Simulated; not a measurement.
Results of a calculation; reference values are marked as such.
Isoelectronic series with 44 electrons, each ion in its NIST ground configuration. Code: a radial shooting solver on a logarithmic mesh with Libxc functionals. Model: Dirac Kohn-Sham, BLYP, spin-unpolarised, spherical densities, point nucleus; open shells are shared between the two j in proportion to 2j + 1. Total energies (hartree) and orbital eigenvalues (eV):

ion    configuration  E (hartree)      4d5/2      4d3/2      4p3/2      4p1/2
Bk53+       [Kr] 4d8  -30200.4880  -3199.071  -3274.371  -3533.920  -3916.957
Fm56+       [Kr] 4d8  -32578.2144  -3527.041  -3615.161  -3888.230  -4344.598
Lr59+       [Kr] 4d8  -35093.8118  -3870.701  -3973.239  -4260.004  -4802.128
Sg62+       [Kr] 4d8  -37759.4630  -4230.069  -4348.756  -4649.395  -5291.906
Mt65+       [Kr] 4d8  -40590.2614  -4605.153  -4741.863  -5056.561  -5816.812

Timing: 5 timed runs behind this took 0.14 to 0.15 s of wall time each (median 0.15 s), on one thread (processor not recorded).
